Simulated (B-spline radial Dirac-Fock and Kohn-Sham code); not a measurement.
ΔSCF core binding energies without Breit or QED terms, calculated with a B-spline atomic structure program.

A sound run for atomic plutonium, configuration 1s2 2s2 2p6 3s2 3p6 3d10 4s2 4p6 4d10 4f14 5s2 5p6 5d10 5f6 6s2 6p6 7s2: The ground state converged in 12 iterations, with total energy -29655.85860 Ha, virial ratio 1.80880 and highest orbital energy -5.14 eV. ΔSCF binding energies: K (1s) 122578.1 eV, L3 (2p3/2) 18121.4 eV, M5 (3d5/2) 3787.9 eV.

A second run, with one unsound setting: The ground state converged in 18 iterations, with total energy -32149.01483 Ha, virial ratio 1.36030 and highest orbital energy -1.39 eV. ΔSCF binding energies: K (1s) 110118.3 eV, L3 (2p3/2) 19273.2 eV, M5 (3d5/2) 3592.4 eV.

```
iter   energy (Ha)        error
   1   -32081.96184207  1.19e+01
   2   -32132.82357570  1.80e+00
   3   -32147.98475395  5.15e-01
   4   -32148.92178774  2.01e-01
   5   -32147.55817068  1.11e-01
   6   -32147.81229571  1.92e-01
   7   -32148.58005033  1.08e-01
   8   -32148.91376923  4.07e-02
   9   -32148.99443290  1.59e-02
  17   -32149.01482824  2.52e-06
  18   -32149.01482824  8.78e-08
```

Question: Which fault fits the second run best?
A. functional not served
B. too few quadrature points
C. too few iterations
D. speed of light below Z

Answer: D. The input had c_factor = 0.528: c_factor makes c so small that Zα exceeds 1, so any numbers that come out have no meaning.
